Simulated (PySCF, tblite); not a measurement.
Isomers of C6H13FNP, one GFN2-xTB conformer each. Single-point energies are computed at PBE0/pcSseg-1 (PySCF, gas phase, no added dispersion term), electronic only.

| SMILES | GFN2-xTB relative energy (kJ/mol) |
| --- | --- |
| CCC[P@]1(=N)C[C@@H](F)C1 | 0.0 |
| CC(C)/C(F)=P/N(C)C | 10.0 |

Conformers: `[CH3:1][CH2:2][CH2:3][P@:4]1(=[NH:5])[CH2:6][C@@H:7]([F:8])[CH2:9]1` with C1–C2–C3–P4 -61°, C2–C3–P4–N5 -39°, C3–P4–C6–C7 -94°, P4–C6–C7–F8 -136°, C6–C7–C9–P4 17°, C3–P4–C9–C7 86°; `[CH3:1][CH:2]([CH3:3])/[C:4]([F:5])=[P:6]/[N:7]([CH3:8])[CH3:9]` with C1–C2–C4–F5 171°, C4–P6–N7–C8 -20°.

**Question.** What does PBE0/pcSseg-1 give for the same structures?

**Answer.** 
```tsv
SMILES	PBE0/pcSseg-1 E (Eh)	PBE0/pcSseg-1 (kJ/mol)	GFN2-xTB (kJ/mol)	point group
CCC[P@]1(=N)C[C@@H](F)C1	-731.74504	0.0	0.0	C1
CC(C)/C(F)=P/N(C)C	-731.73896	15.9	10.0	C1
```

Both levels put the same isomer lowest. As drawn, the lower has a four-membered ring and an N–H bond, which the higher lacks.

**Question.** Which frontier levels, dipoles and rotational constants go with these structures?

**Answer.** 
| SMILES | HOMO (eV, PBE0/pcSseg-1) | LUMO (eV) | dipole (D) | A, B, C (MHz) |
| --- | --- | --- | --- | --- |
| CCC[P@]1(=N)C[C@@H](F)C1 | -6.46 | 0.74 | 3.95 | 2446, 836.1, 781.2 |
| CC(C)/C(F)=P/N(C)C | -5.60 | -0.62 | 0.72 | 2600, 805.0, 679.8 |

**Question.** What happens when harmonic zero-point energies from GFN2-xTB frequencies are added?

**Answer.** 
| SMILES | ZPE (kJ/mol) | electronic (kJ/mol) | with ZPE (kJ/mol) |
| --- | --- | --- | --- |
| CCC[P@]1(=N)C[C@@H](F)C1 | 475.5 | 0.0 | 0.0 |
| CC(C)/C(F)=P/N(C)C | 478.7 | 15.9 | 19.2 |

The zero-point energies span 3.2 kJ/mol. The order is unchanged.

Wall-clock times with 22 atoms in the input, where recorded: PBE0/pcSseg-1 NMR shielding in PySCF (2 runs), 43 to 84 s each. They ran on one thread of Arm Neoverse V2 (where recorded). Each time covers all that its run computed. Some hosts were shared with other jobs.
